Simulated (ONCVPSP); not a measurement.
PBE ONCV dataset for Lr, scalar-relativistic all-electron reference.

- Element: lawrencium
- Generator: ONCVPSP 4.0.1
- Type: optimised norm-conserving Vanderbilt (ONCV)
- Functional: PBE
- Relativity: scalar-relativistic
- Frozen core: [Rn]
- Valence charge: 17
- Reference configuration: 5f13 6d1 7s2 7p1
- Partial waves: 7s: rc 2.70 bohr, ncon 3, nbas 6, qcut 2.3 1/bohr, 2 projectors, debl 0.4 Ha; 7p: rc 3.30 bohr, ncon 4, nbas 9, qcut 2.8 1/bohr, 2 projectors, debl 1.3 Ha; 6d: rc 3.20 bohr, ncon 4, nbas 9, qcut 5.9 1/bohr, 3 projectors, debl 3.2 Ha; 5f: rc 1.05 bohr, ncon 3, nbas 7, qcut 18.9 1/bohr, 3 projectors, debl 2.1 Ha
- Local potential: polynomial inside 0.95 bohr (lpopt 3, dvloc0 0 Ha)
- Core correction: none

All-electron outer shells of the reference configuration (PBE, scalar-relativistic, ld1.x):

| shell | level (eV) | outermost node (bohr) | outermost maximum (bohr) |
| --- | --- | --- | --- |
| 6s | -78.09 | 0.62 | 1.07 |
| 6p | -35.57 | 0.72 | 1.30 |
| 5f | -19.58 | 0.35 | 0.76 |
| 7s | -7.24 | 1.38 | 2.73 |
| 6d | -4.16 | 0.85 | 1.90 |
| 7p | -2.03 | 1.79 | 4.02 |

Estimate the cutoffs (Ha) at which the residual kinetic energy of the hardest occupied pseudo-wave falls to 1 and 0.1 mHa per electron.

104 Ha and 119 Ha.

Does the potential have ghost states?

Ghosts flagged at negative energy: s at -427.8 eV, s at -64.6 eV, p at -271.2 eV; GHOST(+) flagged for p at 19.3 eV, d at 227.7 eV. A true bound ghost makes a file unfit for plane-wave use.

Which valence shell sets the plane-wave cutoff?

5f: 104 Ha for 1 mHa per electron, against 8 Ha for 6d.

Tests: 5f14 6d0 7s2 7p1; 5f14 6d0 7s2 7p0; 5f14 6d0 7s1 7p0; 5f14 6d1 7s1 7p0. Which has the largest error in its energy relative to the reference configuration, and how large is it?

5f14 6d1 7s1 7p0, with -740 meV (all-electron minus pseudo) on -6.07 eV.

Run time: the ONCVPSP run behind this took 6.9 s (wall time) on one thread (processor not recorded).
